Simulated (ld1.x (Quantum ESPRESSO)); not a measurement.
PBE PAW dataset for S (Z = 16), non-relativistic all-electron reference.

Input for ld1.x (Quantum ESPRESSO) 7.5:

```
&input
   title='S', zed=16., rel=0, dft='PBE', iswitch=3,
   config='[Ne] 3s2 3p4',
   nld=2, rlderiv=2.00, eminld=-3.0, emaxld=5.0, deld=0.02
 /
 &inputp
   pseudotype=3, lpaw=.true., tm=.true., lloc=-1, rcloc=1.55,
   nlcc=.true., new_core_ps=.true.,
   which_augfun='BESSEL', rmatch_augfun=0.55,
   file_pseudopw='S.UPF', file_wfcaegen='ae.wfc', file_wfcncgen='nc.wfc', file_beta='beta', file_chi='chi', file_wfcusgen='us.wfc'
 /
4
3S  1  0   2.00   0.00  0.75  1.05  0.0
3S  1  0   0.00  -0.75  0.75  1.05  0.0
3P  2  1   4.00   0.00  1.40  1.85  0.0
3P  2  1   0.00   0.60  1.40  1.85  0.0
 &test
   configts(1)='3s2 3p4'
 /
```

Command:

```bash
ld1.x < S.in > S.out
```

Resulting log (shortened: banner, matrices, multipoles, cross overlaps and the repeated all-electron block are left out):

```
[... start of the log left out ...]
     normalization and overlap integrals

     s(1S/1S) =  1.000000  <r> =   0.0973  <r2> =    0.0127  r(max) =   0.0641
     s(2S/2S) =  1.000000  <r> =   0.4811  <r2> =    0.2753  r(max) =   0.3877
     s(2P/2P) =  1.000000  <r> =   0.4432  <r2> =    0.2455  r(max) =   0.3254
     s(3S/3S) =  1.000000  <r> =   1.7003  <r2> =    3.3654  r(max) =   1.4225
     s(3P/3P) =  1.000000  <r> =   2.0716  <r2> =    5.1752  r(max) =   1.6119

     ------------------------ End of All-electron run ------------------------

     --------------------- Generating PAW atomic setup --------------------

      Generating local potential from pseudized AE potential:
      Matching radius rcloc =   1.5500

      Local pseudo, rcloc= 1.533 Estimated cut-off energy=    10.41 Ry

      Computing core charge for nlcc:

       r > 0.88 : true rho core
      Core charge pseudized with two Bessel functions
      Integrated core pseudo-charge :   4.84
      Wfc-us  3S rcutus= 1.054  Estimated cut-off energy=   106.45 Ry
      Wfc-us  3S rcutus= 1.054  Estimated cut-off energy=   106.98 Ry
      Wfc-us  3P rcutus= 1.873  Estimated cut-off energy=    21.86 Ry
      Wfc-us  3P rcutus= 1.873  Estimated cut-off energy=    25.08 Ry

     Required augmentation: BESSEL   radius:    0.550000
     Suggested rho cutoff for augmentation: 180.04 Ry

 %%%%%%%%%%%%%%%%%%%%%%%%%%%%%%%%%%%%%%%%%%%%%%%%%%%%%%%%%%%%%%%%%%%%%%%%%%%%%%
     Error in routine new_paw_hamiltonian (1):
     negative rho
 %%%%%%%%%%%%%%%%%%%%%%%%%%%%%%%%%%%%%%%%%%%%%%%%%%%%%%%%%%%%%%%%%%%%%%%%%%%%%%

     stopping ...
```

The run stopped because the spherical valence density built from the smooth waves and the augmentation charge turned negative at some radius.

The run took about 0.09 s on one core of a shared server CPU.
